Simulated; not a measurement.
## Molecular dynamics of BClH5NO

Input:

```yaml
crystal:
  periodic: [false, false, false]
  atoms:
    - { symbol: B, position_ang: [-0.127723, 0.267355, 0.119743] }
    - { symbol: H, position_ang: [-0.380957, -0.259981, 1.382599] }
    - { symbol: Cl, position_ang: [1.469886, -0.463697, -0.350998] }
    - { symbol: "N", position_ang: [-1.182771, 0.194879, -0.837427] }
    - { symbol: H, position_ang: [-1.284174, -0.651229, -1.377581] }
    - { symbol: H, position_ang: [-2.073448, 0.615083, -0.614625] }
    - { symbol: O, position_ang: [0.022416, 1.696866, 0.746807] }
    - { symbol: H, position_ang: [0.956076, 1.962002, 0.707138] }
    - { symbol: H, position_ang: [-0.140804, 0.769322, 1.522346] }
basis:
  gaussian: { orbitals: "6-31G*" }
hamiltonian:
  xc: pbe0
  dispersion: d4
md:
  timestep: 0.5
  n_steps: 200
  ensemble: nve
  temperature: 100.0
  initial_velocities: maxwell_boltzmann
  seed: 7258
```

Launched with:

```bash
$ dft run input.yaml --threads 1 --pin off --max-ram 2048MiB --backend cpu --events-out ev --progress --plain --runs-dir out
```

It starts at the highest image of a converged band. Of that band: Neighbouring images differ by up to 2.1 eV, so the band resolves the path poorly. A vibrational analysis at the climbing image gives one clearly imaginary mode, 1471i cm⁻¹: a first-order saddle point.

Output, in part (step lines, the closing report, with atoms numbered from 0):

```
md step     0: t =     0.00 fs  T =   100.0 K  F+E_penalty+E_count = -16808.56957437 eV  E_kin = 0.090482 eV  conserved = -16808.47909237 eV  (25 SCF iters)
md step     1: t =     0.50 fs  T =    98.0 K  F+E_penalty+E_count = -16808.56776905 eV  E_kin = 0.088691 eV  conserved = -16808.47907813 eV  (23 SCF iters)
md step     2: t =     1.00 fs  T =    92.5 K  F+E_penalty+E_count = -16808.56270278 eV  E_kin = 0.083679 eV  conserved = -16808.47902385 eV  (23 SCF iters)
md step     3: t =     1.50 fs  T =    84.4 K  F+E_penalty+E_count = -16808.55526852 eV  E_kin = 0.076325 eV  conserved = -16808.47894393 eV  (23 SCF iters)
md step     4: t =     2.00 fs  T =    75.0 K  F+E_penalty+E_count = -16808.54673193 eV  E_kin = 0.067868 eV  conserved = -16808.47886357 eV  (23 SCF iters)
md step     5: t =     2.50 fs  T =    65.8 K  F+E_penalty+E_count = -16808.53833347 eV  E_kin = 0.059523 eV  conserved = -16808.47881059 eV  (23 SCF iters)
md step     6: t =     3.00 fs  T =    57.6 K  F+E_penalty+E_count = -16808.53090563 eV  E_kin = 0.052113 eV  conserved = -16808.47879253 eV  (23 SCF iters)
md step     7: t =     3.50 fs  T =    50.8 K  F+E_penalty+E_count = -16808.52474712 eV  E_kin = 0.045946 eV  conserved = -16808.47880117 eV  (23 SCF iters)
[... lines left out ...]
Total energy: -16809.32506321 eV, -617.7313023032 hartree
Atom 0 at    -0.365425    -0.977280    -0.381457 Å, force     2.105735     2.899408    -0.203557 eV/Å
Atom 1 at    -0.526126    -1.989696     0.126915 Å, force    -0.869679    -1.127002     0.366610 eV/Å
Atom 2 at     1.411401    -0.484476    -0.310079 Å, force    -1.101755    -0.322611    -0.225083 eV/Å
Atom 3 at    -1.278076     0.012690    -0.872620 Å, force     0.692173    -2.152614     0.089749 eV/Å
Atom 4 at    -0.950891     0.589066    -1.638368 Å, force     0.002713     0.217495     0.167798 eV/Å
Atom 5 at    -2.101926    -0.513701    -1.120069 Å, force    -0.800111     0.537619    -0.186940 eV/Å
Atom 6 at     0.445514     2.660337     1.164531 Å, force     1.108102    -0.891276     0.086887 eV/Å
Atom 7 at    -0.218347     2.153163     0.700773 Å, force    -0.449317    -0.067812    -0.172858 eV/Å
Atom 8 at     0.088900     3.514304     1.345427 Å, force    -0.687860     0.906794     0.077394 eV/Å
Dipole moment:    -0.887224     0.032684    -0.473207 e Å
```

The steps, from the saved trajectory:

```csv
time (fs),T (K),potential energy less start (eV),conserved less start (meV/atom)
0,100,0.000,0.00
3,58,0.039,0.03
6,32,0.062,0.04
9,49,0.046,0.01
12,53,0.043,0.04
15,103,-0.002,0.04
18,230,-0.118,0.00
21,456,-0.322,0.07
24,797,-0.631,-0.08
27,1026,-0.839,-0.08
30,1103,-0.907,0.02
33,1010,-0.823,-0.02
36,945,-0.765,-0.08
39,807,-0.639,0.11
42,864,-0.692,-0.03
45,913,-0.736,-0.04
48,1008,-0.822,-0.04
51,1004,-0.817,0.04
54,1116,-0.920,-0.13
57,1061,-0.869,0.02
60,1129,-0.932,-0.05
63,1077,-0.884,-0.03
66,1014,-0.828,-0.09
69,817,-0.649,0.04
72,865,-0.693,-0.07
75,920,-0.742,0.01
78,1120,-0.924,-0.09
81,1168,-0.967,-0.02
84,1202,-0.998,-0.08
87,1043,-0.853,0.01
90,1014,-0.827,-0.07
93,927,-0.748,0.01
96,887,-0.712,-0.02
99,919,-0.742,-0.02
```

All steps were run. The conserved energy stayed within 0.18 meV per atom of its start (net change -0.006 meV per atom), so the integration is sound. The kinetic energy rose, since the run started high on the potential surface and went downhill. It ends in pieces (BClH3N + H2O), so much of that is their flight and rotation, not heat. A run of 0.1 ps of so small a system gives no equilibrium averages. The orbitals stay closed-shell, which can raise the energy where a bond breaks towards radicals; this wasn't checked here.

Between its relaxed ends the band would form B1–O7, H2–H9 and break B1–H2, O7–H9. These pairs go: B1–O7 1.57 → 4.03 Å, H2–H9 1.07 → 5.67 Å, B1–H2 1.39 → 1.14 Å, O7–H9 1.22 → 0.94 Å. In the last frame they stand as before the step (other bonds may differ from the relaxed reactants and products). It ends as BClH3N + H2O. Pairs count as bonded within 1.25 times the sum of covalent radii (0.12 Å more for H–H).

Last frame:

```xyz
9
Properties=species:S:1:pos:R:3
B -0.365 -0.977 -0.382
H -0.526 -1.990 0.127
Cl 1.411 -0.484 -0.310
N -1.278 0.013 -0.873
H -0.951 0.589 -1.638
H -2.102 -0.514 -1.120
O 0.446 2.660 1.165
H -0.218 2.153 0.701
H 0.089 3.514 1.345
```

The run took 7.9 min on 1 thread of Arm Neoverse V2, on a shared host, peak memory 0.16 GiB.
